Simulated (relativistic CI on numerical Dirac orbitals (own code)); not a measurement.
Electric-dipole transitions in Pa XXIII

Method of calculation: Dirac-Coulomb-Breit CI, KLI orbitals optimised for each configuration, QED by a radiative potential, unscaled Slater integrals (own radial code, finite nucleus).

CI space (outside the closed core [Kr] 4d10 4f14): 5s2 5p6 5d, 5s2 5p6 5f, 5s2 5p5 5d2, 5s2 5p6 6s, 5s 5p6 5d2, 5s2 5p6 5g, 5s2 5p5 5d 5f, 5s2 5p6 6p, 5s 5p6 5d 5f, 5s2 5p5 5d 5g, 5s2 5p6 6d, 5s2 5p5 5d 6s, 5p6 5d3, 5p5 5d4, 5p5 5d3 5f. Double excitations out of closed p, d and f shells are left out; levels of such configurations are missing from the list, as are those of other unlisted configurations, and high levels can miss mixing partners. These lack a partner that the ground configuration has and come out too high: 5s2 5p5 5d 5g, 5s2 5p5 5d 6s.

| λ vac (nm) | Lower | Upper | A (s⁻¹) | E lower (cm⁻¹) | E upper (cm⁻¹) |
| --- | --- | --- | --- | --- | --- |
| 7.2259 | 5s2 5p6 5d 2D_3/2 [1] | 5s2 5p5 5d2 2D°_3/2 [43] | 2.66e+12 | 0 | 1383904 |
| 7.3215 | 5s2 5p6 5d 2D_5/2 [2] | 5s2 5p5 5d2 2P°_3/2 [51] | 1.48e+12 | 81204 | 1447045 |
| 7.3217 | 5s2 5p6 5d 2D_5/2 [2] | 5s2 5p5 5d2 2F°_7/2 [50] | 1.81e+12 | 81204 | 1446999 |
| 7.3816 | 5s2 5p6 5d 2D_5/2 [2] | 5s2 5p5 5d2 2D°_5/2 [47] | 2.00e+12 | 81204 | 1435926 |
| 7.8419 | 5s2 5p6 5d 2D_3/2 [1] | 5s2 5p5 5d2 2F°_5/2 [36] | 9.84e+11 | 0 | 1275195 |
| 8.5333 | 5s2 5p5 5d2 4D°_3/2 [3] | 5s2 5p5 5d 5f 4F_3/2 [116] | 7.73e+11 | 758815 | 1930699 |
| 8.5362 | 5s2 5p5 5d2 4D°_1/2 [4] | 5s2 5p5 5d 5f 4F_3/2 [116] | 8.38e+11 | 759222 | 1930699 |
| 9.0380 | 5s2 5p5 5d2 4G°_7/2 [6] | 5s2 5p5 5d 5f 2G_9/2 [97] | 4.89e+11 | 784358 | 1890800 |
| 9.0524 | 5s2 5p6 5d 2D_3/2 [1] | 5s2 5p6 5f 2F°_5/2 [34] | 9.67e+11 | 0 | 1104680 |
| 9.1908 | 5s2 5p5 5d2 4G°_9/2 [9] | 5s2 5p5 5d 5f 4H_11/2 [117] | 5.74e+11 | 842841 | 1930884 |
| 9.2616 | 5s2 5p5 5d2 2G°_7/2 [14] | 5s2 5p5 5d 5f 2H_9/2 [121] | 7.11e+11 | 867881 | 1947609 |
| 9.2622 | 5s2 5p5 5d2 2H°_11/2 [13] | 5s2 5p5 5d 5f 4H_13/2 [120] | 7.93e+11 | 861145 | 1940804 |
| 9.2873 | 5s2 5p5 5d2 2G°_9/2 [24] | 5s2 5p5 5d 5f 2H_11/2 [151] | 8.41e+11 | 950486 | 2027227 |
| 9.3307 | 5s2 5p5 5d2 2G°_9/2 [19] | 5s2 5p5 5d 5f 4G_11/2 [131] | 6.92e+11 | 900006 | 1971739 |
| 9.3416 | 5s2 5p5 5d2 4G°_11/2 [20] | 5s2 5p5 5d 5f 2I_13/2 [138] | 9.69e+11 | 926751 | 1997228 |
| 9.7752 | 5s2 5p6 5d 2D_5/2 [2] | 5s2 5p6 5f 2F°_7/2 [33] | 6.33e+11 | 81204 | 1104202 |
| 10.080 | 5s2 5p6 5f 2F°_7/2 [33] | 5s2 5p5 5d 5f 2H_9/2 [159] | 1.11e+12 | 1104202 | 2096299 |
| 10.143 | 5s2 5p6 5d 2D_5/2 [2] | 5s2 5p5 5d2 2D°_5/2 [32] | 6.54e+11 | 81204 | 1067098 |
| 10.212 | 5s2 5p6 5d 2D_5/2 [2] | 5s2 5p5 5d2 2P°_3/2 [31] | 5.32e+11 | 81204 | 1060441 |
| 10.456 | 5s2 5p6 5d 2D_3/2 [1] | 5s2 5p5 5d2 2D°_3/2 [25] | 4.46e+11 | 0 | 956358 |

Terms are leading LS components. Brackets give the number of a level in order of energy, since labels repeat. The list gives strong lines, with weight on those to low levels, without lines whose two gauges differ by over a factor of 2.5, among the lowest 200 of 1745 levels, so that lines to higher ones, which can be the strongest, are missing. Levels whose partners in the same complex of configurations lie outside the list can be far off, and so can their lines. Rates are taken at the computed energies, electric ones in the length gauge.

At this charge energies of transitions that change n are usually good to better than 1 %, and those within a shell (Δn = 0) to a few per cent.

LS names give the leading component of a level, which can be under half, so a name can repeat, a term be missing and a line seem to break the LS rules.

Time and hardware: the calculation behind this took 1.7 s on one thread of Arm Neoverse V2. The host was shared with other jobs.
